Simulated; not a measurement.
`FBF` + `O=C=[N][SnH3]` → `O=C=NBF` + `[F][SnH3]`  (redistribution)

Calculated with an electronic-structure code (gas phase, PBE0-D4/def2-TZVP geometries, no zero-point term in ΔE). CCSD(T)/CBS is the MP2 limit (def2-TZVPP, def2-QZVPP) plus CCSD(T) − MP2 in def2-TZVPP, frozen cores. This one scheme is used for every species. Functionals use def2-TZVPP. B3LYP here is the variant with VWN-RPA as its local correlation; programs differ in this. def2 core potentials past Kr. For Sn outer-core shells are correlated without core-valence functions, which leaves a few kJ/mol of doubt a bond. One conformer a species, not always the lowest.

Question: Is it downhill or uphill in electronic energy at CCSD(T)/CBS, and by how much? (Best estimate.)

Answer: Computed: Uphill: ΔE = +42.0 kJ/mol.

Question: What do these levels give: PBE-D4, r2SCAN0-D4, CAM-B3LYP-D4, B2PLYP, PBE, revPBE, PBE0, B3LYP, MP2/def2-SVP, CCSD(T)/def2-SVP, HF/def2-QZVPP, CCSD/CBS(def2)? (Estimate.)

Answer: the program gave: PBE-D4 26.2, r2SCAN0-D4 37.2, CAM-B3LYP-D4 34.4, B2PLYP 37.2, PBE 24.6, revPBE 23.7, PBE0 32.9, B3LYP 28.8, MP2/def2-SVP 47.7, CCSD(T)/def2-SVP 47.7, HF/def2-QZVPP 44.8, CCSD/CBS(def2) 42.5 kJ/mol.

Largest T1 diagnostic among the species: 0.016.

From BLYP to BHLYP (50 % exact exchange), in def2-TZVPP and without D4, ΔE moves by +14.8 kJ/mol. At CCSD(T), def2-SVP lies +5.7 kJ/mol from the extrapolated value and def2-TZVPP +7.0 kJ/mol. Leaving LDA and LC-ωPBE aside and taking each functional with its dispersion term where it has one, the values, not all of them listed here, spread over 19.0 kJ/mol, from BLYP-D4 to PBE-QIDH. LDA lies +5.4 kJ/mol from PBE without D4.

Wall-clock times of runs on species here (4 to 7 atoms): BLYP-D4/def2-TZVPP single point (4 runs), 0.55 to 2.1 s each; CCSD(T)/def2-SVP single point (4 runs), 0.4 to 3.4 s each; MP2/def2-QZVPP single point (2 runs), 3.6 to 7 s each; PBE0-D4/def2-TZVP vibrational analysis (4 runs), 14 to 63 s each. They ran on 2 to 4 threads of AMD EPYC 7R13 or Arm Neoverse V2 (where recorded). Some hosts were shared, so the times are rough. The program was a development build.
